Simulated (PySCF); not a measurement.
Caution: the restricted solution is unstable towards spin-unrestricted or complex orbitals, so a lower solution exists.

## CHCl, SMILES `[CH]Cl` (charge 0, multiplicity 1)

Level of theory: PBE0-D3(BJ)/def2-TZVP (PySCF).

| Quantity | Value |
|---|---|
| HOMO | -7.00 eV |
| dipole moment | 1.66 D |
| LUMO | -3.25 eV |
| HOMO–LUMO gap | 3.75 eV |
| total energy | -13567.42 eV |
| cost | around 4 core-seconds (rough) |

Bond lengths (Å): C1–Cl2 1.682, C1–H3 1.112. Angles (°): Cl2–C1–H3 102.4.
Charge 0, spin multiplicity 1.
